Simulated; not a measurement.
## CH2BeBrF: where a starting geometry ends

The starting geometry of this gas-phase singlet was optimised with GFN2-xTB.

```xyz
6

C     0.9420   -0.7732    0.1903
Be   -0.7580   -0.6954    0.3148
Br    0.4489    1.1334    0.5133
F    -2.1233   -0.9038    0.3746
H     1.5026   -0.7702   -0.7380
H     1.6173   -1.0340    0.9968
```

Problem. Predict what becomes of its bonds when it is optimised with B3LYP-D3(BJ)/def2-SVP.

Solution. A bond breaks, leaving `[F][Be][CH2]Br`. Contacts that open: Be2–Br3 (2.20 → 2.81 Å).

The energy falls by 0.26 eV over 10 steps:

| step | E − E(last) (eV) |
| --- | --- |
| 1 | 0.260 |
| 2 | 0.133 |
| 3 | 0.069 |
| 4 | 0.046 |
| 5 | 0.015 |
| 6 | 0.003 |
| 7 | 0.002 |
| 8 | 0.000 |
| 9 | 0.000 |
| 10 | 0.000 |

Final geometry (Å):

| atom | x (Å) | y (Å) | z (Å) |
| --- | --- | --- | --- |
| C | 0.8575 | -0.6041 | 0.2216 |
| Be | -0.7867 | -0.8835 | 0.2884 |
| Br | 0.8689 | 1.3757 | 0.5222 |
| F | -2.1496 | -1.1352 | 0.3408 |
| H | 1.3611 | -0.7640 | -0.7420 |
| H | 1.4784 | -1.0323 | 1.0209 |

Frequencies at the end are all real (lowest 77 cm⁻¹). Run with an electronic-structure code, 79 s on 1 thread of AMD EPYC (Zen 3), with other jobs on the host.
